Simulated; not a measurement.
Ideal-gas functions of H5PSe2Si, SMILES `P[Se][SiH2][SeH]` at 800 K and 1 bar, from a frequency run at PBE0-D4/def2-TZVP.

Molar mass 222.02 g/mol, point group C1 (symmetry number 1), electronic degeneracy 1, moments of inertia 98.058, 887.411, 968.597 u Å². Harmonic wavenumbers (cm⁻¹, unscaled): 32, 70, 112, 122, 185, 373, 382, 436, 467, 620, 718, 766, 768, 809, 935, 1115, 2227, 2240, 2407, 2416, 2441.

Use S(trans) = R[1.5 ln M + 2.5 ln T − 1.1517]; rotational temperatures θ = 24.2544 K / I; S(rot) = R[ln(√π/σ · √(T³/θAθBθC)) + 1.5]; for each mode x = 1.438777 ν̃/T, S = R[x/(eˣ − 1) − ln(1 − e⁻ˣ)] and H = RT x/(eˣ − 1); 1 cm⁻¹ = 0.0119627 kJ/mol; R = 8.31446 J/(mol·K).

By hand: the entropy, in J/(mol·K).

Translation 196.8. Rotation: θ = 0.2473, 0.0273, 0.025 K, giving 136.7. Vibration, mode by mode: 32.05, 25.55, 21.65, 20.94, 17.50, 11.79, 11.60, 10.55, 10.01, 7.83, 6.74, 6.28, 6.26, 5.89, 4.91, 3.80, 0.77, 0.76, 0.59, 0.58, 0.56, in all 206.6. Electronic 0.0. Sum 540.1 J/(mol·K).

By hand: H − E and G − E in kJ/mol, counted from the electronic energy.

Zero-point energy ½ × 19641 × 0.0119627 = 117.5; thermal vibration 70.9; translation, rotation and pV give 4 RT = 26.6. H − E = 215.0 kJ/mol, and G − E = 215.0 − 800 × 540.1/1000 = -217.1 kJ/mol.

Vibration gives 38 % of the entropy, 100.2 J/(mol·K) of it from the modes under 150 cm⁻¹: soft modes count most, and the harmonic formula is weakest for them. The sum counts one conformer and one mirror image; others add a mixing term.

Wall-clock times of runs on this molecule (9 atoms): PBE0-D4/def2-TZVP relaxation, 3.4 min; PBE0-D4/def2-TZVP vibrational analysis, 7.7 min. They ran on 4 threads (processor not recorded). The program was a development build.
